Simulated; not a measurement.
One change: `[SiH3][SiH2]CS` becomes `[SiH3]CS`.

PBE0-D4/def2-TZVP geometries, multiplicity 1. Each molecule was computed in one conformer, which needn't be the lowest.

| property | `[SiH3][SiH2]CS` |
| --- | --- |
| size of the dipole moment (PBE/def2-TZVPP) / D | 0.91 |
| HOMO–LUMO gap (B3LYP/def2-TZVPP) / eV | 6.00 |
| HOMO–LUMO gap (PBE/def2-TZVPP) / eV | 4.36 |
| HOMO–LUMO gap (PBE0/def2-TZVPP) / eV | 6.41 |
| HOMO energy (ωB97M-V/def2-TZVPP) / eV | -8.98 |
| size of the dipole moment (ωB97M-V/def2-TZVPP) / D | 0.96 |

(1) What does the change do to each property? (Estimate.)

## Answers

(1) Computed: 
| property | `[SiH3]CS` | shift |
| --- | --- | --- |
| size of the dipole moment (PBE/def2-TZVPP) / D | 1.06 | 0.15 |
| HOMO–LUMO gap (B3LYP/def2-TZVPP) / eV | 6.38 | 0.38 |
| HOMO–LUMO gap (PBE/def2-TZVPP) / eV | 4.75 | 0.39 |
| HOMO–LUMO gap (PBE0/def2-TZVPP) / eV | 6.85 | 0.44 |
| HOMO energy (ωB97M-V/def2-TZVPP) / eV | -9.06 | -0.08 |
| size of the dipole moment (ωB97M-V/def2-TZVPP) / D | 1.10 | 0.14 |

Dipoles are sizes alone; their direction can turn.

B3LYP here is the variant with VWN-RPA as its local correlation; programs differ in this.

Positive LUMOs are unbound, so they and the gaps depend on the basis.

Wall times of runs on species here (9 to 12 atoms): PBE0-D4/def2-TZVPP single point (2 runs), 2 to 3.3 s each on 2 to 4 threads; PBE0-D4/def2-TZVP vibrational analysis, 99 s on 2 threads. They ran on Arm Neoverse V1 or Intel Xeon Platinum 8581C. The hosts were shared, and the program was a development build.
